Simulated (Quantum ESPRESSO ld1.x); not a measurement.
Species: Lr V. Configuration: [Xe] 4f14 5d10 5f13.25 6s1.75 6p6 (fractional occupations, a model configuration). Method: scalar-relativistic Kohn-Sham, LDA (Slater exchange, VWN5 correlation), spin-polarised, spherical densities, point nucleus; open shells are filled with parallel spins first; computed with ld1.x of Quantum ESPRESSO 7.5.

Normalised radial functions P(r) = r R(r), r in bohr:

```
   r/bohr * 6s down (the largest magnitude, 1.14, reaches the edge; | marks zero)
 0.001009                             | *
 0.001346                             |  *
 0.001795                             |  *
 0.002413                             |   *
 0.003219                             |   *
 0.004293                             |   *
 0.005726                             |  *
 0.007699                             |  *
  0.01027                             |*
  0.01369                            *|
  0.01841                          *  |
  0.02456                        *    |
  0.03275                        *    |
  0.04369                          *  |
  0.05873                             | *
  0.07834                             |      *
   0.1045                             |      *
   0.1405                            *|
   0.1874                   *         |
   0.2499                      *      |
   0.3333                             |      *
   0.4481                             |              *
   0.5977                             |  *
   0.7971           *                 |
    1.072  *                          |
    1.429         *                   |
    1.907                    *        |
    2.543                           * |
    3.419                             *
     4.56                             *
```

6s down: eigenvalue -113.70 eV, 5 radial nodes at r = 0.0123, 0.0522, 0.135, 0.295, 0.623 bohr, <r> = 1.16 bohr, 90 % of the charge inside 1.64 bohr.

Time and hardware: the run behind this took 1.9 s of wall time on one thread (processor not recorded).
